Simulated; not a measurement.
## Nudged elastic band run: Si16BH7

Input file:

```yaml
crystal:
  lattice:
    - [7.67918, 0.0, 0.0]
    - [3.83959, 6.650365, 0.0]
    - [0.0, 0.0, 18.418765]
  atoms:
    - { symbol: H, position: [0.1666667, 0.1666667, 0.0542925] }
    - { symbol: H, position: [0.6666667, 0.1666667, 0.0542925] }
    - { symbol: H, position: [0.1666667, 0.6666667, 0.0542925] }
    - { symbol: H, position: [0.6666667, 0.6666667, 0.0542925] }
    - { symbol: Si, position: [0.1666667, 0.1666667, 0.1357311] }
    - { symbol: Si, position: [0.6666667, 0.1666667, 0.1357311] }
    - { symbol: Si, position: [0.1666667, 0.6666667, 0.1357311] }
    - { symbol: Si, position: [0.6666667, 0.6666667, 0.1357311] }
    - { symbol: Si, position: [-0.17521256, 0.33797782, 0.18194476] }
    - { symbol: Si, position: [0.33587998, 0.33188815, 0.17431749] }
    - { symbol: Si, position: [-0.1749706, 0.83773693, 0.18214974] }
    - { symbol: Si, position: [0.33617796, 0.83176712, 0.17508974] }
    - { symbol: Si, position: [-0.02567692, 0.25404874, 0.32518579] }
    - { symbol: Si, position: [0.43232039, 0.28363798, 0.29494221] }
    - { symbol: Si, position: [-0.0308642, 0.76701001, 0.32118983] }
    - { symbol: Si, position: [0.42798487, 0.78377207, 0.29626793] }
    - { symbol: Si, position: [0.13102398, -0.0703714, 0.36967553] }
    - { symbol: Si, position: [0.63230878, -0.06779552, 0.29966782] }
    - { symbol: Si, position: [0.13149871, 0.43532441, 0.36317924] }
    - { symbol: Si, position: [0.63796535, 0.43061044, 0.29906717] }
    - { symbol: B, position: [0.13282881, 0.51116036, 0.46792376] }
    - { symbol: H, position: [-0.0385344, 0.63785412, 0.48372077] }
    - { symbol: H, position: [0.20353677, 0.35358179, 0.5015689] }
    - { symbol: H, position: [0.2485944, 0.57736641, 0.4605242] }
basis:
  ecutwfc: 420.0
kpoints:
  mp_grid: { grid: [2, 2, 1] }
hamiltonian:
  xc: pbesol
  pseudopotentials: { kind: paw, paw: { folder: soft_1 } }
scf:
  occupations: { method: gaussian, width: 0.05 }
  lower_state_search: "off"
neb:
  images: 7
  f_tol: 0.03
  initial_path: idpp
  max_iterations: 13
  spring: 1.0
  constraints: [{ sites: [0, 1, 2, 3, 4, 5, 6, 7] }]
  final_atoms:
    - { symbol: H, position: [0.16666666, 0.16666666, 0.05429246] }
    - { symbol: H, position: [0.66666664, 0.16666666, 0.05429246] }
    - { symbol: H, position: [0.16666666, 0.66666663, 0.05429246] }
    - { symbol: H, position: [0.66666664, 0.66666663, 0.05429246] }
    - { symbol: Si, position: [0.16666666, 0.16666666, 0.13573114] }
    - { symbol: Si, position: [0.66666664, 0.16666666, 0.13573114] }
    - { symbol: Si, position: [0.16666666, 0.66666663, 0.13573114] }
    - { symbol: Si, position: [0.66666664, 0.66666663, 0.13573114] }
    - { symbol: Si, position: [-0.16805372, 0.33403416, 0.17821283] }
    - { symbol: Si, position: [0.32946008, 0.33798186, 0.17520627] }
    - { symbol: Si, position: [-0.16215436, 0.83161239, 0.17606969] }
    - { symbol: Si, position: [0.33224973, 0.83064887, 0.17672637] }
    - { symbol: Si, position: [-0.12474031, 0.29791565, 0.30871882] }
    - { symbol: Si, position: [0.35131382, 0.32479721, 0.30335257] }
    - { symbol: Si, position: [-0.1317599, 0.83069435, 0.30275099] }
    - { symbol: Si, position: [0.31641414, 0.8346593, 0.30545603] }
    - { symbol: Si, position: [0.01307855, -0.01414115, 0.37248114] }
    - { symbol: Si, position: [0.51953072, -0.02069735, 0.30207989] }
    - { symbol: Si, position: [-0.00082564, 0.50755857, 0.34775372] }
    - { symbol: Si, position: [0.5271999, 0.49158302, 0.31636952] }
    - { symbol: B, position: [0.22703928, 0.44584451, 0.41028932] }
    - { symbol: H, position: [0.50800135, -0.00975206, 0.21908014] }
    - { symbol: H, position: [0.32228091, 0.29471119, 0.44543552] }
    - { symbol: H, position: [0.23454462, 0.59844608, 0.42298261] }
  order_check: false
```

Run as:

```bash
$ dft run input.yaml --threads 1 --pin off --max-ram 3072MiB --backend cpu --events-out ev --progress --plain --runs-dir out
```

Output, in part (warnings, iteration lines):

```
NEB end point (image 0): max|allowed force component| = 1.349e-2 eV/Å (the criterion of neb.relax_end_points is 1.000e-2)
NEB end point (image 8): max|allowed force component| = 2.223e-2 eV/Å (the criterion of neb.relax_end_points is 1.000e-2)
NEB iter   1: max|band force component| = 5.025e0 eV/Å  barrier→ = 5.1676 eV  barrier← = 5.1293 eV  Δτ_max = 0.2000 Å  (111 SCF iters)
NEB iter   2: max|band force component| = 3.014e0 eV/Å  barrier→ = 3.5526 eV  barrier← = 3.5143 eV  Δτ_max = 0.2000 Å  (73 SCF iters)
NEB iter   3: max|band force component| = 3.012e0 eV/Å  barrier→ = 2.7925 eV  barrier← = 2.7543 eV  Δτ_max = 0.2000 Å  (70 SCF iters)
NEB iter   4: max|band force component| = 3.538e0 eV/Å  barrier→ = 2.0983 eV  barrier← = 2.0600 eV  Δτ_max = 0.1030 Å  (65 SCF iters)
NEB iter   5: max|band force component| = 1.500e0 eV/Å  barrier→ = 1.7641 eV  barrier← = 1.7259 eV  Δτ_max = 0.2000 Å  (61 SCF iters)
NEB iter   6: max|band force component| = 5.827e0 eV/Å  barrier→ = 1.5422 eV  barrier← = 1.5039 eV  Δτ_max = 0.1026 Å  (63 SCF iters)
NEB iter   7: max|band force component| = 1.200e0 eV/Å  barrier→ = 1.4148 eV  barrier← = 1.3766 eV  Δτ_max = 0.2000 Å  (59 SCF iters)
NEB iter   8: max|band force component| = 1.405e0 eV/Å  barrier→ = 1.2607 eV  barrier← = 1.2224 eV  Δτ_max = 0.2000 Å  (61 SCF iters)
NEB iter   9: max|band force component| = 1.045e0 eV/Å  barrier→ = 1.0468 eV  barrier← = 1.0085 eV  CI = image 2  Δτ_max = 0.2000 Å  (60 SCF iters)
NEB iter  10: max|band force component| = 1.323e0 eV/Å  barrier→ = 1.0662 eV  barrier← = 1.0279 eV  CI = image 2  Δτ_max = 0.1011 Å  (58 SCF iters)
NEB iter  11: max|band force component| = 1.428e0 eV/Å  barrier→ = 1.1549 eV  barrier← = 1.1166 eV  CI = image 2  Δτ_max = 0.2000 Å  (55 SCF iters)
NEB iter  12: max|band force component| = 1.517e0 eV/Å  barrier→ = 1.2845 eV  barrier← = 1.2462 eV  CI = image 2  Δτ_max = 0.1988 Å  (57 SCF iters)
NEB iter  13: max|band force component| = 1.536e0 eV/Å  barrier→ = 1.5069 eV  barrier← = 1.4687 eV  CI = image 2  Δτ_max = 0.1988 Å  (56 SCF iters)
Error: NEB band did not converge after 13 iterations: max|band force component| = 1.54e0 eV/Å (threshold 3.0e-2); raise `neb.max_iterations` in a new run, which can start from the last band evaluated (`neb.initial_path`, with `crystal.atoms` and `neb.final_atoms` set to its first and last images), …
```

The run ended unconverged. The band didn't meet its force threshold, so its energies are provisional: the largest band force was still 1.54 eV/Å, and over the last iterations the top moved between 1.15 and 1.51 eV. Neighbouring images lie up to 2.3 Å apart, so the band is torn or far too coarse. Inner images lie below an end point, which means an intermediate or an end that isn't the lowest structure nearby. Limits of this set-up: coarse k mesh, thin slab, slab without dipole correction, PAW files made for another functional.

Final band (atoms are numbered from 1 in the order of the input):

```csv
image,path coordinate (Å),energy (eV),Si9–Si20 (Å),Si11–Si18 (Å),B21–H22 (Å)
0,0.00,0.00,2.49,2.52,1.22
1,1.99,0.06,2.48,2.53,1.21
2,3.98,1.51,2.43,2.50,1.25
3,6.24,0.16,2.53,2.54,1.22
4,8.49,-0.01,2.64,3.46,1.48
5,10.75,-0.59,3.00,3.67,3.12
6,13.01,0.19,3.16,3.29,3.10
7,15.14,0.71,3.19,3.90,4.24
8,17.26,0.04,3.25,3.14,4.66
```

Run time: 19 min on 1 thread of Arm Neoverse V2, on a shared host, peak memory 1.6 GiB.
